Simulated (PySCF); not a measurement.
**Vertical excitation energies**

Species: C6H4F4.
SMILES: `FC(F)=C(F)[C@@]1(F)[C@@H]2C[C@@H]21`

Theory: TDDFT PBE0/def2-SVPD, vertical, gas phase, core orbitals frozen in the response (PySCF). The structure is a single GFN2-xTB conformer in the gas phase; no vibrational or solvent corrections. Torsions of this conformer, `[F:1][C:2]([F:3])=[C:4]([F:5])[C@@:6]1([F:7])[C@@H:8]2[CH2:9][C@H:10]12`: C2–C4–C6–F7 -1°.

| state | E (eV) | E (hartree) | f | \|μ\| (D) | main configurations (H = HOMO, L = LUMO) |
| --- | --- | --- | --- | --- | --- |
| S1 | 6.38 | 0.2345 | 0.0026 | 0.33 | H→L+1 (77%), H→L+2 (12%) |
| S2 | 6.99 | 0.2567 | 0.015 | 0.74 | H→L+2 (53%), H→L+3 (22%), H→L+1 (19%) |
| S3 | 7.08 | 0.2602 | 0.558 | 4.56 | H→L (90%) |
| S4 | 7.33 | 0.2694 | 0.0052 | 0.43 | H-1→L (98%) |
| S5 | 7.48 | 0.2750 | 0.0023 | 0.29 | H→L+3 (72%), H→L+2 (25%) |
| S6 | 7.70 | 0.2829 | 0.037 | 1.12 | H→L+4 (96%) |

Triplets, Tamm–Dancoff:

| state | E (eV) | λ (nm) | main configurations (H = HOMO, L = LUMO) |
| --- | --- | --- | --- |
| T1 | 4.33 | 286.1 | H→L (92%) |
| T2 | 5.90 | 210.2 | H→L+1 (67%), H→L+2 (13%), H→L+5 (10%) |

The lowest singlet comes at 194 nm (616 kJ/mol) in the vacuum ultraviolet; it is very weak; its leading configuration is HOMO→LUMO+1 (77%). The strongest level in the table is S3 at 7.08 eV (175 nm, f = 0.558). Löwdin shares by element: HOMO carbon 51% or more, fluorine 19% or more (atoms not listed hold the other 30%); LUMO carbon 59% or more, fluorine 8% or more (atoms not listed hold the other 33%). The oscillator strengths of these states sum to 0.620; summed over the whole spectrum of an exact calculation they would give the number of electrons, 76 (Thomas–Reiche–Kuhn). The listed states span 1.32 eV, and the widest gap between neighbours is 0.60 eV (S1 to S2). Of the 6 states listed, 3 reach f = 0.01 and none stays under 0.0005. Singlets were solved by full linear response, triplets in the Tamm–Dancoff approximation.

The TDDFT PBE0/def2-SVPD run behind this (14 atoms in its input) took 44 s of wall time on one thread of Arm Neoverse V2, with a peak memory of 1 GiB. The host was shared, so the time is rough.
